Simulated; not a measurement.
Ideal-gas functions of Cl2F2H2Si2, SMILES `F[Si@@H](Cl)[Si@@H](F)Cl` at 800 K and 1 bar, from a frequency run at PBE0-D4/def2-TZVP.

Molar mass 167.09 g/mol, point group C2 (symmetry number 2), electronic degeneracy 1, moments of inertia 253.218, 523.752, 722.602 u Å². Harmonic wavenumbers (cm⁻¹, unscaled): 28, 65, 126, 169, 202, 246, 282, 461, 550, 579, 720, 791, 806, 828, 892, 921, 2251, 2252.

Use S(trans) = R[1.5 ln M + 2.5 ln T − 1.1517]; rotational temperatures θ = 24.2544 K / I; S(rot) = R[ln(√π/σ · √(T³/θAθBθC)) + 1.5]; for each mode x = 1.438777 ν̃/T, S = R[x/(eˣ − 1) − ln(1 − e⁻ˣ)] and H = RT x/(eˣ − 1); 1 cm⁻¹ = 0.0119627 kJ/mol; R = 8.31446 J/(mol·K).

By hand: the entropy, in J/(mol·K).

Translation 193.2. Rotation: θ = 0.0958, 0.0463, 0.0336 K, giving 131.5. Vibration, mode by mode: 33.16, 26.17, 20.68, 18.25, 16.78, 15.16, 14.05, 10.11, 8.74, 8.34, 6.72, 6.05, 5.92, 5.73, 5.22, 5.01, 0.74, 0.74, in all 207.6. Electronic 0.0. Sum 532.3 J/(mol·K).

By hand: H − E and G − E in kJ/mol, counted from the electronic energy.

Zero-point energy ½ × 12169 × 0.0119627 = 72.8; thermal vibration 70.6; translation, rotation and pV give 4 RT = 26.6. H − E = 170.0 kJ/mol, and G − E = 170.0 − 800 × 532.3/1000 = -255.8 kJ/mol.

Vibration gives 39 % of the entropy, 80.0 J/(mol·K) of it from the modes under 150 cm⁻¹: soft modes count most, and the harmonic formula is weakest for them. The sum counts one conformer and one mirror image; others add a mixing term.

Wall times of runs on this molecule (8 atoms): PBE0-D4/def2-TZVP relaxation, 57 s; PBE0-D4/def2-TZVP vibrational analysis, 2.7 min. They ran on 4 threads of Arm Neoverse V1. The hosts were shared with other jobs. The program was a development build.
